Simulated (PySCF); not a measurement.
Stepwise substitution at one centre (In Cl-N(CH3)2). All species are isolated molecules in the gas phase. One relaxed conformer stands for each flexible species; it need not be the lowest. Strings in code marks are SMILES.

Level of theory: TPSSh-D3(BJ)/def2-TZVP // PBE0-D3(BJ)/def2-SVP (PySCF 2.14.0). All candidates: neutral, multiplicity 1. Delta-SCF ions had no search for a lower state. 

```json
{
  "HOMO–LUMO gap": "5.18 eV",
  "LUMO": "-3.51 eV",
  "vertical ionisation energy (Delta-SCF)": "11.08 eV"
}
```

Task: Identify which member has these values.
(A) `C[N](C)[In]([N](C)C)[N](C)C`
(B) `C[N](C)[In]([Cl])[Cl]` (C–N–In–Cl torsion 180°)
(C) `C[N](C)[In]([Cl])[N](C)C` (C–N–In–Cl torsion -4°, Cl–In–N–C torsion 4°)
(D) `[Cl][In]([Cl])[Cl]`

Result: D, `[Cl][In]([Cl])[Cl]`. The others give `C[N](C)[In]([Cl])[Cl]` (C–N–In–Cl torsion 180°): 3.42 eV, -2.58 eV, 8.27 eV; `C[N](C)[In]([N](C)C)[N](C)C`: 3.86 eV, -1.09 eV, 6.83 eV; `C[N](C)[In]([Cl])[N](C)C` (C–N–In–Cl torsion -4°, Cl–In–N–C torsion 4°): 3.62 eV, -1.70 eV, 7.29 eV
